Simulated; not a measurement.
The gradient vanishes at this geometry of W(O)2Cl.

```xyz
4

W      0.0201    -0.1024     0.1118
O      1.8217    -0.5189    -0.4455
O     -0.7215    -0.8365     1.4323
Cl    -1.1202     1.4578    -1.0985
```
Charge 0, spin multiplicity 4.

Question: A frequency calculation with PBE0/def2-TZVP with def2 ECPs, unrestricted follows. What does it show?

Answer: Minimum. Modes (cm⁻¹): 114, 126, 187, 402, 608, 1049. At this level the state lies 278.8 kJ/mol above the end found at multiplicity 2. At this point <S²> = 3.76. Spin–orbit coupling is left out, which matters for heavy atoms.
